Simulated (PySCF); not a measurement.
## HF beside CCSD(T) along the halogens: bonds to In

HF and CCSD(T) in PySCF with def2-SVP on every atom (core potentials on In, I, At), for the lowest determinant that a PBE0 search found; no spin–orbit coupling.

```tsv
molecule	state (unpaired electrons)	HF Re (Å)	HF ωe (cm⁻¹)	HF De (eV)	CCSD(T) Re (Å)	CCSD(T) ωe (cm⁻¹)	CCSD(T) De (eV)
InF	singlet (closed shell)	1.985	580	3.52	1.996	573	5.02
InCl	singlet (closed shell)	2.442	325	3.33	2.423	338	4.12
InI	singlet (closed shell)	2.830	168	2.60	2.796	179	3.34
InAt	singlet (closed shell)	2.912	147	2.37	?	?	?
```

(1) Estimate the CCSD(T) values of InAt by adding the mean shift from HF to CCSD(T) of the other rows, and compare with the calculation.

(2) What are the mean differences of HF from CCSD(T) over the whole series?

In a basis of this size CCSD(T) is itself not converged; it tends to give bonds that are too long and too weak.

Correlated steps freeze the inner cores (5 to 9 orbitals); shallow outer-core shells are correlated. Correlated levels converge slowly with the basis: in double zeta they bind strong bonds too weakly, by up to about 1 eV, and carry superposition errors of some tenths. Spin–orbit coupling is left out, which matters for elements this heavy, above all for dissociation energies. Where the molecule has an RHF reference, its open-shell atoms are computed with UHF.

Results:

(1) The mean shifts are -1.4 pm, +6 cm⁻¹ and +1.01 eV, which give 2.898 Å, 153 cm⁻¹ and 3.38 eV. CCSD(T)/def2-SVP gives Re = 2.887 Å, ωe = 155 cm⁻¹, De = 3.15 eV.

(2) Re +1.7 pm, ωe -6 cm⁻¹, De -0.95 eV.
